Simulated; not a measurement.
The iodine ion I4+, configuration [Kr] 4d10 5s1.5 5p1 6s0.5 (fractional occupations, a model configuration). Method: scalar-relativistic Kohn-Sham, PBEsol, spin-polarised, spherical densities, finite nucleus; open shells are filled with parallel spins first (spin-orbit coupling, left out, can overturn this in heavy ions); Fermi nuclear charge, rms radius 4.75 fm; computed with a radial shooting solver on a logarithmic mesh with Libxc functionals.

Normalised radial functions P(r) = r R(r), r in bohr:

```
   r/bohr * 4d up, o 5p down (the largest magnitude, 1.15, reaches the edge; | marks zero, & curves that meet)
 0.004201                             &
 0.004852                             &
 0.005649                             &
 0.006524                             &
 0.007595                             &
 0.008771                             *o
  0.01021                             *o
  0.01179                             *o
  0.01373                             *o
  0.01598                             *o
  0.01846                             * o
  0.02149                             * o
  0.02481                             * o
  0.02889                             |* o
  0.03336                             |* o
  0.03884                             |*  o
  0.04485                             | * o
  0.05222                             |  *o
  0.06079                             |   &
  0.07021                             |   o*
  0.08173                             |   o  *
  0.09439                             |  o    *
   0.1099                             |o        *
   0.1269                            o|           *
   0.1477                          o  |             *
   0.1706                        o    |              *
   0.1986                       o     |              *
   0.2312                      o      |            *
    0.267                       o     |         *
   0.3109                          o  |    *
    0.359                            *o
    0.418                     *       |   o
   0.4827              *              |      o
    0.562        *                    |         o
    0.649    *                        |         o
   0.7555  *                          |       o
   0.8796   *                         |  o
    1.016      *                   o  |
    1.183          *        o         |
    1.366              &              |
     1.59           o       *         |
    1.836         o             *     |
    2.138           o             *   |
    2.469              o            * |
    2.874                  o         *|
    3.346                      o      *
    3.864                         o   *
    4.498                           o *
    5.195                            o*
    6.048                             &
    6.984                             &
    8.131                             &
     9.39                             &
    10.93                             &
```

4d up: eigenvalue -98.215 eV, 1 radial node at r = 0.353 bohr, <r> = 0.913 bohr, 90 % of the charge inside 1.39 bohr. 5p down (empty): eigenvalue -45.420 eV, 3 radial nodes at r = 0.119, 0.361, 0.945 bohr, <r> = 2.01 bohr, 90 % of the charge inside 2.88 bohr.

Time and hardware: the run behind this took 0.31 s of wall time on one thread (processor not recorded).
